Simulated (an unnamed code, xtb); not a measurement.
Species: chloro tellurohypochlorite, TeCl$_{2}$ (charge 0, singlet). SMILES: Cl[Te]Cl

Atoms: Te1, Cl2, Cl3. Bonds: Te1-Cl2, Te1-Cl3.

Optimised bond lengths (Å) and angles (degrees) at several levels: GFN-FF with xtb; SVWN5/def2-TZVP with the unnamed code; PBE/def2-TZVP with the unnamed code; PBE0/def2-TZVP with the unnamed code; wB97X-V/def2-TZVP with the unnamed code.

| coordinate | GFN-FF | SVWN5/def2-TZVP | PBE/def2-TZVP | PBE0/def2-TZVP | wB97X-V/def2-TZVP |
|---|---|---|---|---|---|
| Te1-Cl2 | 2.313 | 2.317 | 2.349 | 2.320 | 2.312 |
| Cl2-Te1-Cl3 | 90.9 | 99.7 | 100.5 | 99.4 | 98.4 |
